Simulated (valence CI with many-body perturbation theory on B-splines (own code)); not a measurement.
Bh CI: electric-dipole lines

Level of theory: relativistic CI+MBPT: five valence electrons over a frozen Dirac-Fock core [He], a basis of 11 s, 11 p, 10 d, 8 f, 5 g, 2 h functions for each j, with the one-electron correlation potential Σ1 (screened to all orders), the two-electron term Σ2, the three-electron term Σ3, Breit, model QED; selected single and double excitations, second order for the rest, scaled by the run's own slope (own B-spline code, finite nucleus).

The last digits are not significant, and no measured levels were compared; by estimate large intervals hold to a few tenths of a per cent, small ones and those within an open d or f shell to about a per cent. Among the levels kept, up to 5600 cm⁻¹ of a level comes from second order outside the variational space, and about a tenth of that is noise between levels of different J, which matters for small intervals.

Lines 201 to 250 of 600 in falling wavelength, among levels below 273070 × 10³ cm⁻¹, chosen from the strongest by gf and those to the six lowest levels. Wavelengths and rates use the calculated energies. Electric multipoles are in the length gauge with retardation, E1 and E2 with the static RPA response of the core. Weak lines are less certain than strong ones. Lines between different terms over intervals too small for the method are left out, as are lines whose strength nearly cancels.

Levels are named by their leading jj configuration (3d3/2^4 stands for four electrons in 3d with j = 3/2), which in mixed levels can hold well under half, so a name can repeat and another be missing. Letters in brackets count levels of one name in rising energy.

```
λ vac (nm)                               Upper                               Lower   A (s⁻¹)  S (a.u.) with core polarisation  S without
    0.4599  (2s 2p1/2^2 2p3/2 3d3/2) J=3/2 [b]      (2s 2p1/2^2 2p3/2 3p1/2) J=1/2  3.23e+13                         6.20e-03   6.20e-03
    0.4598  (2s 2p1/2^2 2p3/2 3p3/2) J=3/2 [a]     (2s 2p1/2^2 2p3/2 3s) J=3/2 [a]  6.15e+13                         1.18e-02   1.18e-02
    0.4595  (2s 2p1/2^2 2p3/2 3p3/2) J=5/2 [b]     (2s 2p1/2^2 2p3/2 3s) J=3/2 [b]  4.45e+13                         1.28e-02   1.28e-02
    0.4593  (2s 2p1/2^2 2p3/2 3d3/2) J=5/2 [b]  (2s 2p1/2^2 2p3/2 3p1/2) J=3/2 [b]  5.88e+13                         1.69e-02   1.69e-02
    0.4591  (2s 2p1/2^2 2p3/2 3d3/2) J=3/2 [a]  (2s 2p1/2^2 2p3/2 3p1/2) J=3/2 [a]  4.67e+13                         8.92e-03   8.92e-03
    0.4588  (2s^2 2p1/2 2p3/2 3d3/2) J=5/2 [a]      (2s^2 2p1/2 2p3/2 3p1/2) J=5/2  1.51e+13                         4.31e-03   4.31e-03
    0.4586      (2s 2p1/2^2 2p3/2 3d3/2) J=7/2      (2s 2p1/2^2 2p3/2 3p1/2) J=5/2  5.84e+13                         2.22e-02   2.22e-02
    0.4581  (2s 2p1/2^2 2p3/2 3d3/2) J=3/2 [a]      (2s 2p1/2^2 2p3/2 3p1/2) J=5/2  1.21e+13                         2.30e-03   2.30e-03
    0.4579  (2s^2 2p1/2 2p3/2 3p3/2) J=1/2 [a]     (2s^2 2p1/2 2p3/2 3s) J=3/2 [b]  2.02e+13                         1.92e-03   1.92e-03
    0.4578  (2s^2 2p1/2 2p3/2 3d3/2) J=5/2 [a]  (2s^2 2p1/2 2p3/2 3p1/2) J=3/2 [a]  4.34e+13                         1.23e-02   1.23e-02
    0.4574  (2s^2 2p1/2 2p3/2 3p3/2) J=3/2 [a]     (2s^2 2p1/2 2p3/2 3s) J=3/2 [b]  4.83e+13                         9.13e-03   9.13e-03
    0.4574  (2s^2 2p1/2 2p3/2 3d5/2) J=3/2 [a]         (2s 2p1/2^2 2p3/2 3s) J=1/2  2.05e+12                         3.86e-04   3.87e-04
    0.4571  (2s^2 2p1/2 2p3/2 3d3/2) J=3/2 [a]  (2s^2 2p1/2 2p3/2 3p1/2) J=3/2 [a]  2.08e+13                         3.92e-03   3.92e-03
    0.4568  (2s 2p1/2^2 2p3/2 3d3/2) J=1/2 [a]  (2s 2p1/2^2 2p3/2 3p1/2) J=3/2 [a]  5.99e+13                         5.64e-03   5.64e-03
    0.4566  (2s^2 2p1/2 2p3/2 3d3/2) J=3/2 [a]      (2s^2 2p1/2 2p3/2 3p1/2) J=1/2  3.28e+13                         6.16e-03   6.16e-03
    0.4565      (2s^2 2p1/2 2p3/2 3d3/2) J=7/2      (2s^2 2p1/2 2p3/2 3p1/2) J=5/2  5.91e+13                         2.22e-02   2.22e-02
    0.4563  (2s 2p1/2^2 2p3/2 3d3/2) J=1/2 [b]  (2s 2p1/2^2 2p3/2 3p1/2) J=3/2 [b]  6.65e+12                         6.24e-04   6.24e-04
    0.4563  (2s 2p1/2^2 2p3/2 3d3/2) J=1/2 [b]      (2s 2p1/2^2 2p3/2 3p1/2) J=1/2  5.26e+13                         4.93e-03   4.93e-03
    0.4562  (2s^2 2p1/2 2p3/2 3p3/2) J=5/2 [a]         (2s^2 2p1/2 2p3/2 3s) J=5/2  3.49e+12                         9.82e-04   9.82e-04
    0.4562  (2s^2 2p1/2 2p3/2 3p3/2) J=1/2 [a]         (2s^2 2p1/2 2p3/2 3s) J=1/2  5.03e+13                         4.71e-03   4.71e-03
    0.4557  (2s^2 2p1/2 2p3/2 3d5/2) J=5/2 [b]     (2s 2p1/2^2 2p3/2 3s) J=3/2 [b]  2.84e+13                         7.95e-03   7.95e-03
    0.4557  (2s^2 2p1/2 2p3/2 3p3/2) J=3/2 [a]         (2s^2 2p1/2 2p3/2 3s) J=1/2  1.69e+13                         3.16e-03   3.16e-03
    0.4550  (2s^2 2p1/2 2p3/2 3p3/2) J=3/2 [a]         (2s^2 2p1/2 2p3/2 3s) J=5/2  1.06e+13                         1.98e-03   1.98e-03
    0.4549      (2s^2 2p1/2 2p3/2 3p3/2) J=7/2         (2s^2 2p1/2 2p3/2 3s) J=5/2  8.30e+13                         3.08e-02   3.08e-02
    0.4549  (2s 2p1/2^2 2p3/2 3p3/2) J=5/2 [a]     (2s 2p1/2^2 2p3/2 3s) J=3/2 [a]  3.37e+13                         9.39e-03   9.39e-03
    0.4545  (2s^2 2p1/2 2p3/2 3d3/2) J=1/2 [a]  (2s^2 2p1/2 2p3/2 3p1/2) J=3/2 [a]  4.21e+12                         3.90e-04   3.90e-04
    0.4544      (2s^2 2p1/2 2p3/2 3d5/2) J=1/2     (2s 2p1/2^2 2p3/2 3s) J=3/2 [b]  1.87e+12                         1.73e-04   1.73e-04
    0.4544      (2s 2p1/2^2 2p3/2 3p3/2) J=7/2         (2s 2p1/2^2 2p3/2 3s) J=5/2  8.24e+13                         3.05e-02   3.05e-02
    0.4542  (2s^2 2p1/2 2p3/2 3p3/2) J=5/2 [a]     (2s^2 2p1/2 2p3/2 3s) J=3/2 [a]  8.05e+13                         2.23e-02   2.23e-02
    0.4540  (2s^2 2p1/2 2p3/2 3d3/2) J=1/2 [a]      (2s^2 2p1/2 2p3/2 3p1/2) J=1/2  5.34e+13                         4.93e-03   4.93e-03
    0.4535  (2s^2 2p1/2 2p3/2 3d5/2) J=3/2 [b]     (2s 2p1/2^2 2p3/2 3s) J=3/2 [b]  1.20e+13                         2.20e-03   2.20e-03
    0.4534  (2s^2 2p1/2 2p3/2 3p3/2) J=1/2 [a]     (2s^2 2p1/2 2p3/2 3s) J=3/2 [a]  1.19e+13                         1.09e-03   1.09e-03
    0.4531  (2s^2 2p1/2 2p3/2 3d3/2) J=5/2 [b]      (2s^2 2p1/2 2p3/2 3p1/2) J=5/2  1.68e+13                         4.63e-03   4.63e-03
    0.4530  (2s^2 2p1/2 2p3/2 3p3/2) J=3/2 [a]     (2s^2 2p1/2 2p3/2 3s) J=3/2 [a]  6.10e+12                         1.12e-03   1.12e-03
    0.4528  (2s 2p1/2^2 2p3/2 3p3/2) J=1/2 [a]     (2s 2p1/2^2 2p3/2 3s) J=3/2 [a]  6.67e+13                         6.12e-03   6.12e-03
    0.4522  (2s^2 2p1/2 2p3/2 3d3/2) J=3/2 [b]      (2s^2 2p1/2 2p3/2 3p1/2) J=5/2  1.26e+13                         2.29e-03   2.29e-03
    0.4521  (2s^2 2p1/2 2p3/2 3d3/2) J=5/2 [b]  (2s^2 2p1/2 2p3/2 3p1/2) J=3/2 [a]  5.75e+12                         1.57e-03   1.57e-03
    0.4516  (2s 2p1/2^2 2p3/2 3p3/2) J=3/2 [b]     (2s 2p1/2^2 2p3/2 3s) J=3/2 [b]  2.40e+13                         4.36e-03   4.36e-03
    0.4514          (2s^2 2p1/2^2 3p3/2) J=3/2             (2s^2 2p1/2^2 3s) J=1/2  8.55e+13                         1.55e-02   1.55e-02
    0.4512  (2s^2 2p1/2 2p3/2 3d3/2) J=3/2 [b]  (2s^2 2p1/2 2p3/2 3p1/2) J=3/2 [a]  1.25e+13                         2.27e-03   2.27e-03
    0.4507  (2s 2p1/2^2 2p3/2 3p3/2) J=3/2 [a]         (2s 2p1/2^2 2p3/2 3s) J=5/2  1.69e+13                         3.06e-03   3.06e-03
    0.4507      (2s^2 2p1/2 2p3/2 3d5/2) J=1/2         (2s 2p1/2^2 2p3/2 3s) J=1/2  3.04e+13                         2.75e-03   2.75e-03
    0.4499          (2s^2 2p1/2^2 5p1/2) J=1/2          (2s^2 2p1/2^2 4d3/2) J=3/2  7.52e+13                         6.76e-03   6.76e-03
    0.4498  (2s^2 2p1/2 2p3/2 3d5/2) J=3/2 [b]         (2s 2p1/2^2 2p3/2 3s) J=1/2  1.48e+13                         2.67e-03   2.67e-03
    0.4496  (2s^2 2p1/2 2p3/2 3p3/2) J=3/2 [b]     (2s^2 2p1/2 2p3/2 3s) J=3/2 [b]  1.70e+13                         3.04e-03   3.04e-03
    0.4492  (2s 2p1/2^2 2p3/2 3p3/2) J=1/2 [b]     (2s 2p1/2^2 2p3/2 3s) J=3/2 [b]  2.52e+12                         2.26e-04   2.26e-04
    0.4488  (2s^2 2p1/2 2p3/2 3p3/2) J=5/2 [b]     (2s^2 2p1/2 2p3/2 3s) J=3/2 [b]  4.25e+13                         1.14e-02   1.14e-02
    0.4481  (2s^2 2p1/2 2p3/2 3d3/2) J=1/2 [b]  (2s^2 2p1/2 2p3/2 3p1/2) J=3/2 [a]  2.07e+13                         1.84e-03   1.84e-03
    0.4480  (2s 2p1/2^2 2p3/2 3p3/2) J=3/2 [b]         (2s 2p1/2^2 2p3/2 3s) J=1/2  3.06e+13                         5.44e-03   5.44e-03
    0.4479  (2s^2 2p1/2 2p3/2 3p3/2) J=3/2 [b]         (2s^2 2p1/2 2p3/2 3s) J=1/2  3.10e+13                         5.50e-03   5.51e-03
```

The calculation behind this took 92 s on one thread of Intel Xeon Platinum 8559C (Emerald Rapids). The host was shared, so the time is rough.
